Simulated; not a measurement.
Computed with an electronic-structure code on PBE0-D4/def2-TZVP structures; ΔE is electronic, products minus reactants. CCSD(T)/CBS adds triple-zeta CCSD(T) − MP2 to the extrapolated MP2 energy (def2 sets, frozen cores). This one scheme is used for every species. Functionals use def2-TZVPP. B3LYP here is the variant with VWN-RPA as its local correlation; programs differ in this. Each species was taken in one conformer, which may not be the lowest.

Reaction (hydrogenolysis of a C–C bond): `[SiH3]CC1[SiH2][SiH2]1` + H₂ → `C1[SiH2][SiH2]1` + `C[SiH3]`

```
             level  ΔE (kJ/mol)  difference from CCSD(T)/CBS
            PBE-D4        -72.0                          3.7
         r2SCAN-D4        -79.8                         -4.1
           PBE0-D4        -77.1                         -1.4
          B3LYP-D4        -77.2                         -1.5
           ωB97X-V        -80.5                         -4.8
           ωB97M-V        -80.1                         -4.4
            B2PLYP        -87.6                        -11.9
               PBE        -84.2                         -8.5
            r2SCAN        -83.4                         -7.7
              PBE0        -88.1                        -12.4
             B3LYP        -96.5                        -20.8
     HF/def2-TZVPP       -110.1                        -34.4
    MP2/def2-TZVPP        -71.3                          4.4
SCS-MP2/def2-TZVPP        -77.5                         -1.8
   CCSD/def2-TZVPP        -84.2                         -8.5
CCSD(T)/def2-TZVPP        -77.5                         -1.8
     HF/def2-QZVPP       -110.1                        -34.4
    MP2/def2-QZVPP        -70.3                          5.4
SCS-MP2/def2-QZVPP        -76.8                         -1.1
      HF/CBS(def2)       -110.1                        -34.4
     MP2/CBS(def2)        -69.5                          6.2
    CCSD/CBS(def2)        -82.4                         -6.7
       CCSD(T)/CBS        -75.7                            0
```

Largest T1 diagnostic among the species: 0.013.

From PBE to PBE0 (25 % exact exchange), in def2-TZVPP and without D4, ΔE moves by −3.9 kJ/mol. In def2-TZVPP, CCSD(T) changes the Hartree–Fock value by +32.5 kJ/mol (the triples alone add +6.7 kJ/mol) and MP2 changes it by +38.8 kJ/mol. The D4 term adds +19.3 kJ/mol with B3LYP and +11.0 kJ/mol with PBE0; it sums over pairs of atoms, weighted by their polarisabilities, and B3LYP, whose exchange is more repulsive, gets the larger term.

CCSD(T)/CBS has its own doubt, a few kJ/mol and more with outer-core shells, so smaller differences from it don't rank the levels.

Wall times of runs on species here (2 to 15 atoms): CCSD(T)/def2-QZVPP single point, 0.15 s on 2 threads; PBE0-D4/def2-TZVPP single point (4 runs), 0.05 to 3 s each on 2 to 4 threads, plus one NVIDIA H100 GPU for one of the runs; B3LYP-D4/def2-TZVPP single point (4 runs), 0.1 to 7 s each on 2 to 4 threads, plus one NVIDIA H100 GPU for one of the runs; wB97M-V/def2-TZVPP single point (4 runs), 0.15 to 9 s each on 2 to 4 threads, plus one NVIDIA H100 GPU for one of the runs; PBE0-D4/def2-TZVP relaxation (4 runs), 0.15 to 18 s each on 2 to 4 threads, plus one NVIDIA H100 GPU for one of the runs; PBE0-D4/def2-TZVP vibrational analysis (3 runs), 0.15 to 73 s each on 2 to 4 threads. They ran on various AMD EPYC and Arm Neoverse processors (where recorded). Some hosts and some GPUs were shared, so the times are rough. The program was a development build.
